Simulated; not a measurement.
Results of a calculation; reference values are marked as such.
All-electron atom: V in [Ar] 3d2 4s2 4p1 (not the ground configuration).

Code: a radial shooting solver on a logarithmic mesh with Libxc functionals. Model: Dirac Kohn-Sham, exchange-only PBE, spin-unpolarised, spherical densities, point nucleus; open shells fill j = l - 1/2 first.

Energy parts (hartree):
| part | energy |
|---|---|
| total | -947.88127 |
| kinetic | 958.92885 |
| electron-nucleus | -2254.16276 |
| Hartree | 391.27355 |
| exchange | -43.92091 |

Orbitals (lengths in bohr, moments of r in powers of bohr; r(max) is where P^2 peaks):
orbital  occ.  eigenvalue (hartree)   <1/r>   r(max)     <r^2>
1s1/2       2             -197.3607   22.84  0.04349  0.005936
2s1/2       2             -22.38442   4.811   0.2557    0.1123
2p1/2       2             -18.90380   4.748   0.2065   0.09145
2p3/2       4             -18.64297   4.682   0.2088   0.09319
3s1/2       2              -2.78442   1.502   0.8162     1.019
3p1/2       2              -1.83662   1.381   0.8350     1.167
3p3/2       4              -1.80503   1.367   0.8414     1.186
3d3/2       2              -0.35903   1.041   0.8605     2.102
3d5/2       0              -0.35619   1.038   0.8626     2.115
4s1/2       2              -0.21581  0.4271    2.565     10.93
4p1/2       1              -0.07479  0.3109    3.239     21.48
4p3/2       0              -0.07317  0.3076    3.267     21.93

The highest occupied level is 4p1/2 at -2.035 eV. The configuration is held as typed, so some empty levels lie below it. The density falls to 0.001 e/bohr^3 at r = 4.98 bohr.

The calculation behind this took 0.08 s on one thread (processor not recorded).
